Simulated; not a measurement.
Molecular dynamics of HCl

The input (input.yaml):

```yaml
crystal:
  lattice:
    - [6.506109, 0.0, 0.0]
    - [0.0, 6.506109, 0.0]
    - [0.0, 0.0, 6.506109]
  atoms:
    - { symbol: Cl, position: [0.35466384, 1.00672338, 0.06441292] }
    - { symbol: H, position: [0.41995045, 0.87493286, 0.20518867] }
    - { symbol: Cl, position: [0.12884997, 0.75348007, 0.66068528] }
    - { symbol: H, position: [0.22303803, 0.83575468, 0.8218154] }
    - { symbol: Cl, position: [0.91346508, 0.18356733, 0.37638373] }
    - { symbol: H, position: [0.93920805, 0.05473749, 0.52970934] }
    - { symbol: Cl, position: [0.83681805, 0.39766502, 0.92367929] }
    - { symbol: H, position: [0.93722213, 0.53103402, 0.80895932] }
    - { symbol: Cl, position: [0.64149208, 0.69711319, 0.38618707] }
    - { symbol: H, position: [0.54693934, 0.52999143, 0.45213527] }
    - { symbol: Cl, position: [0.41736426, 0.27934781, 0.61726803] }
    - { symbol: H, position: [0.58019121, 0.31468972, 0.73370178] }
basis:
  ecutwfc: 420.0
kpoints:
  mp_grid: { grid: [1, 1, 1] }
hamiltonian:
  xc: pbe
  dispersion: d3bj
scf:
  occupations: { method: fermi_dirac, width: 0.02 }
  lower_state_search: "off"
md:
  timestep: 0.5
  n_steps: 300
  ensemble: nvt_langevin
  temperature: 250.0
  initial_velocities: maxwell_boltzmann
  seed: 743442
  friction: 0.02
```

Command:

```bash
$ dft run input.yaml --threads 1 --pin off --max-ram 3072MiB --backend cpu --events-out ev --progress --plain --runs-dir out
```

It starts from a partly relaxed structure (largest force component 0.37 eV/Å).

Output, in part (step lines):

```
md step     0: t =     0.00 fs  T =   229.2 K  F+E_penalty+E_count = -6578.79578013 eV  E_kin = 0.355465 eV  (7 SCF iters)
md step     1: t =     0.50 fs  T =   239.2 K  F+E_penalty+E_count = -6578.79517171 eV  E_kin = 0.371052 eV  (6 SCF iters)
md step     2: t =     1.00 fs  T =   245.7 K  F+E_penalty+E_count = -6578.79350313 eV  E_kin = 0.381052 eV  (6 SCF iters)
md step     3: t =     1.50 fs  T =   244.3 K  F+E_penalty+E_count = -6578.78991013 eV  E_kin = 0.379001 eV  (6 SCF iters)
md step     4: t =     2.00 fs  T =   257.4 K  F+E_penalty+E_count = -6578.78358023 eV  E_kin = 0.399206 eV  (6 SCF iters)
md step     5: t =     2.50 fs  T =   264.9 K  F+E_penalty+E_count = -6578.77498038 eV  E_kin = 0.410945 eV  (4 SCF iters)
md step     6: t =     3.00 fs  T =   258.4 K  F+E_penalty+E_count = -6578.76619610 eV  E_kin = 0.400753 eV  (4 SCF iters)
md step     7: t =     3.50 fs  T =   236.5 K  F+E_penalty+E_count = -6578.76005196 eV  E_kin = 0.366909 eV  (4 SCF iters)
[... lines left out ...]
md step   298: t =   149.00 fs  T =   295.2 K  F+E_penalty+E_count = -6578.49509904 eV  E_kin = 0.457961 eV  (4 SCF iters)
md step   299: t =   149.50 fs  T =   278.0 K  F+E_penalty+E_count = -6578.47132486 eV  E_kin = 0.431213 eV  (4 SCF iters)
md step   300: t =   150.00 fs  T =   282.5 K  F+E_penalty+E_count = -6578.43753975 eV  E_kin = 0.438221 eV  (6 SCF iters)
```

The steps, from the saved trajectory:

```json
{"time (fs)": "0.0", "T (K)": "229", "potential energy less start (eV)": "0.000"}
{"time (fs)": "5.0", "T (K)": "242", "potential energy less start (eV)": "0.034"}
{"time (fs)": "10.0", "T (K)": "152", "potential energy less start (eV)": "0.110"}
{"time (fs)": "15.0", "T (K)": "180", "potential energy less start (eV)": "0.158"}
{"time (fs)": "20.0", "T (K)": "199", "potential energy less start (eV)": "0.177"}
{"time (fs)": "25.0", "T (K)": "188", "potential energy less start (eV)": "0.187"}
{"time (fs)": "30.0", "T (K)": "236", "potential energy less start (eV)": "0.154"}
{"time (fs)": "35.0", "T (K)": "264", "potential energy less start (eV)": "0.156"}
{"time (fs)": "40.0", "T (K)": "209", "potential energy less start (eV)": "0.256"}
{"time (fs)": "45.0", "T (K)": "184", "potential energy less start (eV)": "0.278"}
{"time (fs)": "50.0", "T (K)": "172", "potential energy less start (eV)": "0.248"}
{"time (fs)": "55.0", "T (K)": "164", "potential energy less start (eV)": "0.236"}
{"time (fs)": "60.0", "T (K)": "242", "potential energy less start (eV)": "0.248"}
{"time (fs)": "65.0", "T (K)": "244", "potential energy less start (eV)": "0.261"}
{"time (fs)": "70.0", "T (K)": "318", "potential energy less start (eV)": "0.219"}
{"time (fs)": "75.0", "T (K)": "250", "potential energy less start (eV)": "0.228"}
{"time (fs)": "80.0", "T (K)": "205", "potential energy less start (eV)": "0.315"}
{"time (fs)": "85.0", "T (K)": "149", "potential energy less start (eV)": "0.395"}
{"time (fs)": "90.0", "T (K)": "144", "potential energy less start (eV)": "0.415"}
{"time (fs)": "95.0", "T (K)": "191", "potential energy less start (eV)": "0.385"}
{"time (fs)": "100.0", "T (K)": "240", "potential energy less start (eV)": "0.355"}
{"time (fs)": "105.0", "T (K)": "189", "potential energy less start (eV)": "0.381"}
{"time (fs)": "110.0", "T (K)": "144", "potential energy less start (eV)": "0.396"}
{"time (fs)": "115.0", "T (K)": "155", "potential energy less start (eV)": "0.356"}
{"time (fs)": "120.0", "T (K)": "174", "potential energy less start (eV)": "0.304"}
{"time (fs)": "125.0", "T (K)": "170", "potential energy less start (eV)": "0.310"}
{"time (fs)": "130.0", "T (K)": "173", "potential energy less start (eV)": "0.325"}
{"time (fs)": "135.0", "T (K)": "212", "potential energy less start (eV)": "0.310"}
{"time (fs)": "140.0", "T (K)": "223", "potential energy less start (eV)": "0.360"}
{"time (fs)": "145.0", "T (K)": "237", "potential energy less start (eV)": "0.407"}
{"time (fs)": "150.0", "T (K)": "283", "potential energy less start (eV)": "0.358"}
```

All steps were run. The mean temperature of the second half is 22 % below the set value. A run of 0.15 ps of so small a system gives no equilibrium averages. Limits of this set-up: coarse k mesh.

Mean squared displacements from the first frame to the last, about the centre of mass: Cl 0.07 Å², H 0.22 Å².

Last frame:

```xyz
12
Lattice="6.5061 0.0000 0.0000 0.0000 6.5061 0.0000 0.0000 0.0000 6.5061" Properties=species:S:1:pos:R:3
Cl 2.653 6.628 0.425
H 2.970 5.604 1.156
Cl 0.852 5.031 4.207
H 1.429 5.713 5.152
Cl 5.727 1.319 2.523
H 6.335 0.301 2.911
Cl 5.355 2.901 6.021
H 5.769 3.548 4.935
Cl 3.957 4.279 2.381
H 3.085 3.810 3.189
Cl 2.661 1.829 4.166
H 3.804 1.685 4.836
```

Run time: 4.5 min on 1 thread of Arm Neoverse V1, with other jobs on the host, peak memory 0.32 GiB.
